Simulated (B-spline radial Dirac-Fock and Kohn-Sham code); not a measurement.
**Db⁷⁴⁺: scattering cross sections and density moments**

System: the Db⁷⁴⁺ ion in the configuration [Ar] 3d10 4s2 4p1 (predicted ground configuration).

The run's input, task.json:

```json
{"items": [{
  "Z": 105,
  "q": 74,
  "cfg": [[1, 0, 2], [2, 0, 2], [2, 1, 6], [3, 0, 2], [3, 1, 6], [3, 2, 10], [4, 0, 2], [4, 1, 1]],
  "A": 268,
  "rrms": 5.9599,
  "do": ["scatter"],
  "s": [0.0, 0.09, 0.11, 0.14, 0.16, 0.19, 0.23, 0.28, 0.33, 0.4, 0.48, 0.57, 0.68, 0.82, 0.98, 1.17, 1.4, 1.68, 2.01, 2.41, 2.88, 3.45, 4.13],
  "pz": [0, 0.1, 0.2, 0.3, 0.4, 0.5, 0.6, 0.8, 1.0, 1.2, 1.4, 1.6, 1.8, 2.0, 2.5, 3.0, 4.0, 5.0, 7.0, 10.0, 15.0, 20.0, 30.0, 40.0, 60.0, 100.0],
  "hv_scatter": [1000, 2000, 10000, 17479.3, 100000, 200000, 500000, 1000000]
}]}
```

Run with: `python xray_run.py task.json out`

Model: Dirac-Fock densities. Program: a B-spline atomic structure program.

- Sum of ⟨r⟩: 3.195 bohr
- Sum of ⟨r²⟩: 0.4998 bohr²
- Sum of ⟨1/r⟩: 822.52 per bohr
- Langevin diamagnetic susceptibility: -0.396 × 10⁻⁶ cm³/mol
- Lamb shielding (α²/3)Σ⟨1/r⟩: 14600 ppm

Coherent scattering is the Thomson cross section weighted by f₀², without anomalous dispersion; incoherent scattering is Klein-Nishina weighted by S. The Lamb formula is the non-relativistic shielding expression. Electron correlation is left out. A dash stands where the photon energy is too low for the impulse approximation behind that column.

```
hν (keV)  coherent (b)  incoherent (b)  incoherent per electron (b)
       1         638.8               –                            –
       2         637.3               –                            –
      10         593.5               –                            –
 17.4793         517.5               –                            –
     100         88.73           8.599                        0.277
     200         29.90           9.537                        0.308
     500         6.085           8.112                        0.262
    1000         1.686           6.270                        0.202
```

Incoherent scattering overtakes coherent scattering between 200 and 500 keV.

Values without a named source are computed, but for edge energies of neutral atoms, which are taken from tables.
